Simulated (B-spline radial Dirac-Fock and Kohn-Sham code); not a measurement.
# Ionisation of each subshell: Cf⁵²⁺

System: the Cf⁵²⁺ ion in the configuration [Kr] 4d10; nuclear rms radius 5.8435 fm (A = 251).

Input file task.json (cfg lists n, l and occupation; rrms is the nuclear radius in fm):

```json
{"items": [{
  "Z": 98,
  "q": 52,
  "cfg": [[1, 0, 2], [2, 0, 2], [2, 1, 6], [3, 0, 2], [3, 1, 6], [3, 2, 10], [4, 0, 2], [4, 1, 6], [4, 2, 10]],
  "A": 251,
  "rrms": 5.8435,
  "do": ["binding"]
}]}
```

Launch: `python xray_run.py task.json out`

Calculated with a radial B-spline solver, using Dirac-Fock ΔSCF + Breit + QED. Correlation energy is missing from these numbers. Energies are counted from the vacuum level.

All terms are in eV, carry their sign (relaxation lowers the binding energy) and add up to the binding energy; ⟨r⟩ is the mean radius of the orbital in the initial state.

| subshell | −ε (Koopmans) | relaxation | Gaunt | retardation | self-energy | vacuum polarisation | binding energy | ⟨r⟩ (bohr) |
| --- | --- | --- | --- | --- | --- | --- | --- | --- |
| 1s | 138573.0 | -78.02 | -666.42 | 65.09 | -443.85 | 122.12 | 137572.0 | 0.012 |
| 2s | 28823.4 | -34.10 | -85.93 | 7.05 | -75.96 | 20.39 | 28654.9 | 0.051 |
| 2p1/2 | 27918.9 | -40.31 | -142.77 | 13.07 | -9.26 | 3.04 | 27742.7 | 0.041 |
| 2p3/2 | 22648.4 | -33.03 | -88.15 | 21.65 | -7.13 | -0.57 | 22541.1 | 0.052 |
| 3s | 9397.0 | -10.54 | -18.79 | 1.63 | -18.17 | 4.91 | 9356.0 | 0.133 |
| 3p1/2 | 8989.4 | -11.86 | -30.15 | 2.25 | -2.74 | 0.82 | 8947.7 | 0.124 |
| 3p3/2 | 7721.0 | -9.39 | -18.54 | 4.68 | -2.04 | -0.17 | 7695.6 | 0.143 |
| 3d3/2 | 7098.4 | -12.02 | -13.48 | 1.26 | 1.02 | -0.20 | 7075.0 | 0.123 |
| 3d5/2 | 6852.5 | -11.13 | -9.75 | 1.39 | 0.42 | -0.18 | 6833.2 | 0.128 |
| 4s | 4149.9 | -1.90 | -5.95 | 0.61 | -5.70 | 1.55 | 4138.5 | 0.273 |
| 4p1/2 | 3961.8 | -2.08 | -9.25 | 0.77 | -0.84 | 0.27 | 3950.7 | 0.268 |
| 4p3/2 | 3560.2 | -1.60 | -5.62 | 1.55 | -0.65 | -0.06 | 3553.8 | 0.297 |
| 4d3/2 | 3267.7 | -1.85 | -3.96 | 0.48 | 0.29 | -0.06 | 3262.6 | 0.286 |
| 4d5/2 | 3190.3 | -1.66 | -2.84 | 0.54 | 0.11 | -0.06 | 3186.4 | 0.294 |

For the deepest level, K (1s), the Breit terms make up -0.437 % of the binding energy, QED -0.234 % and orbital relaxation -0.057 %.

Spin-orbit splittings: 2p 5201.5 eV, 3p 1252.1 eV, 3d 241.8 eV, 4p 396.9 eV, 4d 76.20 eV.

Going to the tabulated ground configuration of the next ion removes an electron from N5 (4d5/2), computed at 3186.4 eV. NIST lists 3186 ± 4 eV as the ionisation energy of this species (theoretical), -0.40 eV from the computed value, within the stated uncertainty.
